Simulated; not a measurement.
Molecule: sum formula AlOF$_{2}$H, net charge 0, singlet state. SMILES: [OH][Al]([F])[F]

Atoms: O1, Al2, F3, F4, H5. Bonds: O1-Al2, O1-H5, Al2-F3, Al2-F4.

Optimised bond lengths (Å) and angles (degrees) at several levels: SVWN5/def2-TZVP with the program; PBE/def2-TZVP with the program; B3LYP-D3(BJ)/def2-TZVP with the program; PBE0/def2-TZVP with the program; wB97X-V/def2-TZVP with the program.

```csv
coordinate,SVWN5/def2-TZVP,PBE/def2-TZVP,B3LYP-D3(BJ)/def2-TZVP,PBE0/def2-TZVP,wB97X-V/def2-TZVP
O1-Al2,1.671,1.694,1.678,1.675,1.678
O1-H5,0.968,0.967,0.958,0.956,0.957
Al2-F3,1.631,1.651,1.638,1.633,1.639
Al2-F4,1.636,1.657,1.643,1.638,1.643
Al2-O1-H5,123.3,120.7,124.2,123.6,124.4
O1-Al2-F3,118.7,118.6,119.0,119.1,119.2
O1-Al2-F4,122.7,122.5,122.5,122.4,122.3
F3-Al2-F4,118.6,118.8,118.5,118.6,118.5
```
